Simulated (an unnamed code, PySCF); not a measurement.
This PySCF input computes a PBE0/def2-TZVPD energy:

```python
from pyscf import gto, scf, dft

mol = gto.M(
    atom='''
    N    -0.00000000   -0.00000000   -2.37005482
    N    -0.00000000   -0.00000000   -1.28238829
    H     0.00000000    0.00000000    0.00000000
    N     0.00000000    0.00000000    1.28238829
    N     0.00000000    0.00000000    2.37005482
    ''',
    basis='def2-tzvpd',
    charge=1,
    spin=0,
    verbose=4,
)

mf = dft.RKS(mol, xc='pbe0').density_fit(auxbasis='def2-universal-jkfit')
mf.grids.level = 3
mf.conv_tol = 1e-9
mf.max_cycle = 100
mf.max_memory = 1500
mf.kernel()
if not mf.converged:
    mf = mf.newton()
    mf.kernel(mf.make_rdm1())
mf.analyze()
```

**Question.** Write an input for the same energy in the unnamed code and say what it gives.

**Answer.** 
Unnamed-code input:
```yaml
crystal:
  periodic: [false, false, false]
  atoms:
    - {symbol: N, position_ang: [-0.00000000, -0.00000000, -2.37005482]}
    - {symbol: N, position_ang: [-0.00000000, -0.00000000, -1.28238829]}
    - {symbol: H, position_ang: [0.00000000, 0.00000000, 0.00000000]}
    - {symbol: N, position_ang: [0.00000000, 0.00000000, 1.28238829]}
    - {symbol: N, position_ang: [0.00000000, 0.00000000, 2.37005482]}
basis:
  gaussian:
    orbitals: def2-TZVPD
hamiltonian:
  xc: {name: PBE0}
total_charge: 1
output: {forces: true}
```
It gives -219.12108 Eh, and PySCF -219.12107 Eh, a difference of 0.01 mEh.

It need not be the lowest isomer of its formula.
